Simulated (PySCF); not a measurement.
**CH10Ge2Si**

The system: CH10Ge2Si, a small molecule; neutral, singlet. The structure, one conformer, was relaxed in the gas phase by PBE0-D3(BJ)/def2-SVP. No frequency run checks that it is a minimum.

SMILES: [SiH3][CH2][GeH2][GeH3]

Coordinates in Å:
```
Ge1    -0.732   -0.789    0.864
C2      0.997   -1.013   -0.045
Si3     1.978    0.575   -0.262
Ge4    -2.156    0.738   -0.371
H5     -1.427   -2.163    0.981
H6     -0.490   -0.252    2.290
H7      1.594   -1.740    0.530
H8      0.805   -1.458   -1.035
H9      3.286    0.319   -0.941
H10     2.246    1.209    1.066
H11     1.202    1.547   -1.094
H12    -2.143    0.366   -1.867
H13    -1.665    2.191   -0.230
H14    -3.608    0.663    0.138
```

Shieldings: GIAO PBE0/pcSseg-1. Shifts are against computed references at the same level: C TMS (σ 184.4 ppm), H TMS (σ 31.27 ppm), Si TMS (σ 352.0 ppm). Core levels by delta-SCF with SCAN, pcX-2 on the ionised atom and pcseg-1 elsewhere, spin-free X2C (2p3/2 is the spin-free 2p value less a third of a first-order spin-orbit splitting); from the vacuum level, for chosen atoms.

(1) Give the shieldings and core levels atom by atom.

(2) By CAM-B3LYP/def2-SVPD (TDDFT singlets, Tamm-Dancoff triplets, ionisation by delta-SCF), where does absorption start, and what does vertical ionisation take?

## Answers

(1) 
```tsv
atoms	bonded to	σ (ppm)	δ (ppm)	core level (eV)
Ge1	1 C + 1 Ge + 2 H	1540.4	-	-
C2	1 Ge + 1 Si + 2 H	197.3	-12.9	1s 289.95
Si3	1 C + 3 H	418.1	-66.1	2p3/2 106.61
Ge4	1 Ge + 3 H	1661.8	-	-
H5	1 Ge	27.05	4.22	-
H6	1 Ge	27.26	4.01	-
H7	1 C	31.10	0.17	-
H8	1 C	31.40	-0.13	-
H9 H10 H11	1 Si	27.28	3.99	-
H12 H13 H14	1 Ge	27.66	3.61	-
```

Values are those of this one static structure, with the three H of a rotating XH3 group averaged; atoms that internal rotation interchanges would show their mean in an NMR spectrum.

(2) The lowest singlet lies at 7.12 eV (f 0.031), the strongest of the first 6 at 7.53 eV (f 0.292), the lowest triplet at 6.41 eV; vertical ionisation takes 9.96 eV.

Shieldings and excitations lack spin-orbit coupling, which matters at and next to atoms heavier than Zn.

The 3 runs behind this took 4.4 min in all, one thread each of Arm Neoverse V1 on a shared host, launched as `OMP_NUM_THREADS=1 python cluster_run.py task.json out`.
